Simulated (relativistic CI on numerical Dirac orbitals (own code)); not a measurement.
Calculated at this level of theory: Dirac-Coulomb-Breit CI, KLI orbitals optimised for each configuration, QED by a radiative potential, unscaled Slater integrals (own radial code, finite nucleus).

The strongest absorption lines from the ground level of an ion, among the configurations computed and to levels below about 5750 eV (vacuum wavelength in nm, gf): 0.21962 (1), 0.21995 (1.1), 0.22202 (1.3), 0.22244 (1.3), 0.22273 (1.4), 0.23985 (1.1), 0.96616 (1.9), 1.0044 (1.3).

Q: Which ion is it?
A. Lv91+
B. Fm75+
C. Lv93+
D. Hs83+

A: A. Lv91+ has 25 electrons and the ground level 3s2.3p6.3d7 4F_9/2; the strongest line goes to 3s2.3p5.3d8 2F°_7/2. The pattern of lines fixes the number of electrons, and along that sequence the line energies rise steadily with the charge (about as its square where n changes within one kind of shell, about linearly where n is kept but much faster in heavy ions where fine structure, which grows about as Z⁴, sets the gap, and irregularly where shells cross), which fixes Z. Configurations outside the model, such as inner-shell arrays, can give stronger lines. At this charge energies of transitions that change n are usually good to better than 1 %, and those within a shell (Δn = 0) to a few per cent.

LS names give the leading component of a level, which can be under half, so a name can repeat, a term be missing and a line seem to break the LS rules.

Timing: the calculation behind this needed 1.1 s of wall time on one thread (processor not recorded).
